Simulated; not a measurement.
mer-[Fe(H2O)3(CN)3]- (C3H6FeN3O3⁻). Charge -1, multiplicity 1. Geometry PBE0-D4/def2-SVPD.

```csv
atom,x (Å),y (Å),z (Å)
Fe1,-0.0563,-0.0727,-0.0665
O2,1.2771,0.4237,1.4497
H3,2.0828,0.0908,1.0311
H4,1.0084,-0.2470,2.0898
O5,-1.4185,-0.5494,-1.5536
H6,-2.2060,-0.5794,-0.9940
H7,-1.1538,-1.4718,-1.6666
O8,-0.2333,1.9819,-0.5073
H9,0.6417,2.1411,-0.8874
H10,-0.2585,2.3988,0.3602
C11,0.1532,-1.9331,0.3126
N12,0.2684,-3.0790,0.5206
C13,-1.5707,0.1404,1.1636
N14,-2.5049,0.3652,1.8314
C15,1.4975,0.0290,-1.2629
N16,2.4729,0.3615,-1.8207
```

The restricted singlet is unstable towards broken spin symmetry in Hartree–Fock (as tested in another run); at HF/def2-TZVPD this wasn't settled. The restricted singlet is unstable towards broken spin symmetry at other levels; at PBE-D4/def2-SVPD, r2SCANh-D4/def2-TZVPD, r2SCAN0-D4/def2-TZVPD this wasn't settled. At r2SCAN-D4/def2-TZVPD the restricted singlet is unstable: a solution with broken spin symmetry lies lower. The geometry of the singlet was relaxed on an unsound state (restricted singlet, unstable towards broken spin symmetry at other levels and untested here). At PBE0-D4/def2-TZVPD a quintet of charge -1 lies 0.89 eV below the restricted singlet, each at its own geometry.

Problem. Estimate the orbital energies around the gap (eV) with HF/def2-TZVPD, PBE-D4/def2-SVPD, r2SCAN-D4/def2-TZVPD, r2SCANh-D4/def2-TZVPD, r2SCAN0-D4/def2-TZVPD.

Solution. 
| orbital | HF/def2-TZVPD | PBE-D4/def2-SVPD | r2SCAN-D4/def2-TZVPD | r2SCANh-D4/def2-TZVPD | r2SCAN0-D4/def2-TZVPD |
| --- | --- | --- | --- | --- | --- |
| HOMO−9 | -9.89 | -3.80 | -4.11 | -4.68 | -5.54 |
| HOMO−8 | -9.83 | -3.73 | -4.03 | -4.60 | -5.45 |
| HOMO−7 | -9.17 | -3.69 | -3.99 | -4.51 | -5.28 |
| HOMO−6 | -9.08 | -3.58 | -3.84 | -4.38 | -5.23 |
| HOMO−5 | -8.13 | -3.44 | -3.75 | -4.32 | -5.15 |
| HOMO−4 | -7.99 | -3.25 | -3.55 | -4.10 | -4.93 |
| HOMO−3 | -7.67 | -2.86 | -3.16 | -3.71 | -4.53 |
| HOMO−2 | -7.61 | -0.68 | -1.07 | -1.87 | -3.15 |
| HOMO−1 | -7.56 | -0.64 | -0.98 | -1.83 | -3.12 |
| HOMO | -7.30 | -0.55 | -0.95 | -1.68 | -2.84 |
| LUMO | 3.95 | 0.96 | 1.49 | 2.17 | 2.74 |
| LUMO+1 | 4.31 | 1.76 | 2.18 | 2.56 | 3.19 |
| LUMO+2 | 4.51 | 2.33 | 2.70 | 2.95 | 3.26 |
| LUMO+3 | 4.81 | 2.73 | 3.19 | 3.58 | 4.10 |
| LUMO+4 | 5.70 | 2.96 | 3.32 | 3.68 | 4.21 |
| LUMO+5 | 5.86 | 3.61 | 3.85 | 3.97 | 4.51 |

Cost: 5 timed runs behind this (inputs of 16 atoms) needed 2.9 to 29 s of wall time each (median 15 s), on 4 threads of Intel Xeon 6975P-C. Of these: PBE-D4/def2-SVPD single point, 2.9 s; r2SCAN-D4/def2-TZVPD single point, 11 s; r2SCANh-D4/def2-TZVPD single point, 15 s; r2SCAN0-D4/def2-TZVPD single point, 16 s. Launch command: `dft run in.yaml --threads 4 --pin off --events-out ev --progress --plain --max-ram 8704MiB`. This isn't a like-for-like benchmark. The hosts were shared with other jobs. The program was a development build.
